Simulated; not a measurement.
The tennessine ion Ts12+, 105 electrons, occupied as [Rn] 5f(5/2: 6, 7/2: 7) 6d(3/2: 4, 5/2: 2) (not the ground configuration).

Calculated with a radial shooting solver on a logarithmic mesh with Libxc functionals: Dirac Kohn-Sham, BLYP, spin-unpolarised, spherical densities, finite nucleus; Fermi nuclear charge, rms radius 6.13 fm (estimated from 0.836 A^(1/3) + 0.57 fm).

Energy parts (Ry):
total: -106971.2958
kinetic: 161517.0231
electron-nucleus: -302835.4911
Hartree: 35877.8801
exchange-correlation: -1530.7078

Orbitals (lengths in bohr, moments of r in powers of bohr):
1s1/2: occ. 2; eigenvalue (Ry) -15906.11; <r> 0.008990; small-component weight 2.31e-01
2s1/2: occ. 2; eigenvalue (Ry) -3317.935; <r> 0.03680; small-component weight 5.77e-02
2p1/2: occ. 2; eigenvalue (Ry) -3251.334; <r> 0.02800; small-component weight 5.89e-02
2p3/2: occ. 4; eigenvalue (Ry) -2220.211; <r> 0.04237; small-component weight 4.27e-02
3s1/2: occ. 2; eigenvalue (Ry) -909.6571; <r> 0.09839; small-component weight 2.03e-02
3p1/2: occ. 2; eigenvalue (Ry) -873.4244; <r> 0.09028; small-component weight 2.06e-02
3p3/2: occ. 4; eigenvalue (Ry) -622.1204; <r> 0.1159; small-component weight 1.57e-02
3d3/2: occ. 4; eigenvalue (Ry) -561.7919; <r> 0.09850; small-component weight 1.56e-02
3d5/2: occ. 6; eigenvalue (Ry) -521.5214; <r> 0.1052; small-component weight 1.47e-02
4s1/2: occ. 2; eigenvalue (Ry) -276.5823; <r> 0.2113; small-component weight 8.03e-03
4p1/2: occ. 2; eigenvalue (Ry) -257.9806; <r> 0.2060; small-component weight 8.00e-03
4p3/2: occ. 4; eigenvalue (Ry) -185.2666; <r> 0.2521; small-component weight 6.14e-03
4d3/2: occ. 4; eigenvalue (Ry) -155.6109; <r> 0.2429; small-component weight 5.90e-03
4d5/2: occ. 6; eigenvalue (Ry) -144.4975; <r> 0.2547; small-component weight 5.54e-03
4f5/2: occ. 6; eigenvalue (Ry) -105.7371; <r> 0.2335; small-component weight 5.18e-03
4f7/2: occ. 8; eigenvalue (Ry) -102.4177; <r> 0.2390; small-component weight 5.03e-03
5s1/2: occ. 2; eigenvalue (Ry) -85.90879; <r> 0.4144; small-component weight 3.14e-03
5p1/2: occ. 2; eigenvalue (Ry) -77.25227; <r> 0.4183; small-component weight 3.04e-03
5p3/2: occ. 4; eigenvalue (Ry) -55.62088; <r> 0.5053; small-component weight 2.28e-03
5d3/2: occ. 4; eigenvalue (Ry) -42.79873; <r> 0.5278; small-component weight 2.04e-03
5d5/2: occ. 6; eigenvalue (Ry) -39.82282; <r> 0.5519; small-component weight 1.90e-03
6s1/2: occ. 2; eigenvalue (Ry) -28.46067; <r> 0.8097; small-component weight 1.06e-03
6p1/2: occ. 2; eigenvalue (Ry) -25.01350; <r> 0.8455; small-component weight 9.72e-04
5f5/2: occ. 6; eigenvalue (Ry) -24.40523; <r> 0.6089; small-component weight 1.49e-03
5f7/2: occ. 7; eigenvalue (Ry) -23.70700; <r> 0.6221; small-component weight 1.44e-03
6p3/2: occ. 4; eigenvalue (Ry) -19.49648; <r> 1.024; small-component weight 6.95e-04
6d3/2: occ. 4; eigenvalue (Ry) -14.97866; <r> 1.155; small-component weight 5.48e-04
6d5/2: occ. 2; eigenvalue (Ry) -14.33688; <r> 1.203; small-component weight 5.11e-04

The highest occupied level is 6d5/2 at -195.06 eV. The electron density at the nucleus is 5.552e+07 e/bohr^3.

The calculation behind this took 0.25 s (wall time) on one thread (processor not recorded).
